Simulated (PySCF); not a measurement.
## MTl cations for M along the sixth-period p block

CCSD(T) with double-zeta basis sets in PySCF, for the lowest determinant that a PBE0 search found; no spin–orbit coupling. De refers to high-spin ground-configuration atoms (the charge goes to the atom of lower measured ionisation energy or higher electron affinity, which is not always the lowest computed limit).

```tsv
M	basis	reference, frozen orbitals	charged atom	state (unpaired electrons)	Re (Å)	ωe (cm⁻¹)	De (eV)
Tl	def2-SVP	UHF, 8	Tl+	doublet (σ ↑)	3.638	52.5	1.17
Pb	cc-pVDZ-PP	UHF, 8	Tl+	triplet (σ ↑, π ↑)	3.466	56.7	n/a
Bi	def2-SVP	UHF, 8	Tl+	quartet (σ ↑, π ↑↑)	3.481	48.9	n/a
At	def2-SVP	UHF, 8	Tl+	doublet (π ↑)	3.548	54.3	n/a
```

The shortest bond is that of TlPb⁺ (3.466 Å), the longest that of Tl₂⁺ (3.638 Å).

The rows differ in basis set, which adds steps of its own.

The state changes along the series, so neighbouring rows are not always alike in their bonding.

Correlated steps freeze 8 core orbitals. Correlated levels converge slowly with the basis: in double zeta they bind strong bonds too weakly, by up to about 1 eV, and carry superposition errors of some tenths. Spin–orbit coupling is left out, which matters for elements this heavy, above all for dissociation energies. States were picked by a PBE0 search and need not be the measured ground states.
